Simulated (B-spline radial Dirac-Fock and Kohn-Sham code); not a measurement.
## Magnetic form factor of the 5f shell of Th

System: atomic thorium, configuration [Rn] 5f2 7s2 (not the ground configuration).

These are calculated numbers from a B-spline atomic structure program; the model is configuration-average Dirac-Fock orbitals. ⟨j_K⟩ is the integral of the 5f radial density with the spherical Bessel function j_K(4πsr), s = sin θ/λ.

Hund's rules give S = 1, L = 5, J = 4 for 5f2, so g = 0.800, and the dipole approximation is F = ⟨j0⟩ + C₂⟨j2⟩ with C₂ = (2 − g)/g = 1.500.

```
s (Å⁻¹)     ⟨j0⟩     ⟨j2⟩    ⟨j4⟩    ⟨j6⟩  F (dipole)
      0   1.0000   0.0000  0.0000  0.0000      1.0000
   0.06   0.8771   0.0464  0.0019  0.0001      0.9467
   0.08   0.8000   0.0727  0.0049  0.0004      0.9091
   0.09   0.7589   0.0859  0.0069  0.0007      0.8876
   0.11   0.6749   0.1107  0.0121  0.0015      0.8410
   0.14   0.5520   0.1421  0.0217  0.0037      0.7652
   0.17   0.4396   0.1649  0.0326  0.0068      0.6870
   0.21   0.3118   0.1821  0.0472  0.0120      0.5850
   0.26   0.1892   0.1859  0.0635  0.0196      0.4681
   0.31   0.1033   0.1758  0.0761  0.0274      0.3671
   0.39   0.0237   0.1441  0.0874  0.0387      0.2399
   0.47  -0.0096   0.1069  0.0888  0.0472      0.1507
   0.58  -0.0175   0.0617  0.0798  0.0534      0.0750
   0.71  -0.0070   0.0254  0.0613  0.0532      0.0311
   0.87   0.0068   0.0036  0.0379  0.0458      0.0122
   1.07   0.0137  -0.0029  0.0164  0.0323      0.0094
   1.31   0.0117   0.0002  0.0034  0.0176      0.0120
```

Radial moments of the shell: ⟨r²⟩ = 5.304, ⟨r⁴⟩ = 100.9, ⟨r⁶⟩ = 5355 in powers of bohr.
